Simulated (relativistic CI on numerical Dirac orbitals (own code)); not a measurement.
Slater and spin-orbit integrals, No⁵³⁺

Method of calculation: Dirac-Coulomb-Breit CI, orbitals from a KLI potential per configuration, model QED (radiative potential, 1s self-energy scaled to tabulated hydrogen-like ionisation energies), unscaled Slater integrals (own radial code, finite nucleus).

Slater integrals F^k, G^k are unscaled and averaged over j, outside the closed core [Ar] 3d10; ζ comes from projecting the Hamiltonian with its Breit term on Σ l·s of the shell.

- 4s2 4p6 4d10 4f3: F^2(4f,4f) = 415220, F^4(4f,4f) = 272810, F^6(4f,4f) = 200230, ζ(4f) = 61542 cm⁻¹; <r>(4f) = 0.2572, <r^2>(4f) = 0.07498 (bohr units).
- 4s2 4p6 4d9 4f4: ζ(4d) = 286710, F^2(4f,4f) = 414660, F^4(4f,4f) = 272420, F^6(4f,4f) = 199940, F^2(4d,4f) = 360890, F^4(4d,4f) = 233880, G^1(4d,4f) = 357030, G^3(4d,4f) = 249910, G^5(4d,4f) = 184740, ζ(4f) = 61171 cm⁻¹; <r>(4d) = 0.2789, <r^2>(4d) = 0.08914, <r>(4f) = 0.2575, <r^2>(4f) = 0.07516 (bohr units).
- 4s2 4p5 4d10 4f4: ζ(4p) = 2.5883e+06, F^2(4f,4f) = 414650, F^4(4f,4f) = 272410, F^6(4f,4f) = 199930, F^2(4p,4f) = 368330, G^2(4p,4f) = 286930, G^4(4p,4f) = 211730, ζ(4f) = 61016 cm⁻¹; <r>(4p) = 0.2747, <r^2>(4p) = 0.08597, <r>(4f) = 0.2575, <r^2>(4f) = 0.07516 (bohr units).

Averages of the first 10 configurations, taken without configuration mixing, which lowers the lowest level and can move excited configurations by several eV; other configurations of the list can lie among them:

```tsv
Configuration	Parity	States	Average energy above the lowest level (eV)
4s2 4p6 4d10 4f3	odd	364	56.4
4s2 4p6 4d9 4f4	even	10010	470.2
4s2 4p5 4d10 4f4	odd	6006	998.7
4s2 4p6 4d10 4f2 5s	even	182	623.1
4s2 4p6 4d10 4f2 5p	odd	546	845.8
4s2 4p6 4d10 4f 5s2	odd	14	1208.1
4s 4p6 4d10 4f4	even	2002	1524.0
4s2 4p6 4d9 4f3 5s	odd	7280	1032.2
4s2 4p6 4d10 4f 5s 5p	even	168	1426.2
4s2 4p6 4d10 4f2 5d	even	910	1073.4
```

Time and hardware: the calculation behind this needed 3.2 s (wall time) on one thread (processor not recorded).
